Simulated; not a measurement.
Species: the actinium ion Ac+. Configuration: [Xe] 4f14 5d10 6s1 6p6 7s2 6d1 (not the ground configuration). Calculated with a radial shooting solver on a logarithmic mesh with Libxc functionals: scalar-relativistic Kohn-Sham, BP86, spin-polarised, spherical densities, point nucleus; open shells are filled with parallel spins first (spin-orbit coupling, left out, can overturn this in heavy ions).

Normalised radial functions P(r) = r R(r), r in bohr:

```
   r/bohr * 7s down (the largest magnitude, 0.577, reaches the edge; | marks zero)
 0.001245                             |*
 0.001997                             | *
 0.003201                             | *
 0.005173                             | *
 0.008294                             | *
   0.0133                             |*
  0.02149                            *|
  0.03445                          *  |
  0.05523                           * |
  0.08854                             |  *
   0.1431                             |  *
   0.2294                       *     |
   0.3678                            *|
   0.5944                             |        *
   0.9529                     *       |
    1.528                  *          |
    2.449                             |                 *
    3.958                             |                          *
    6.345                             |         *
    10.17                             |*
```

7s down: eigenvalue -9.803 eV, 6 radial nodes at r = 0.0163, 0.0665, 0.171, 0.376, 0.809, 1.86 bohr, <r> = 3.81 bohr, 90 % of the charge inside 5.42 bohr.

The run behind this took 0.3 s (wall time) on one thread (processor not recorded).
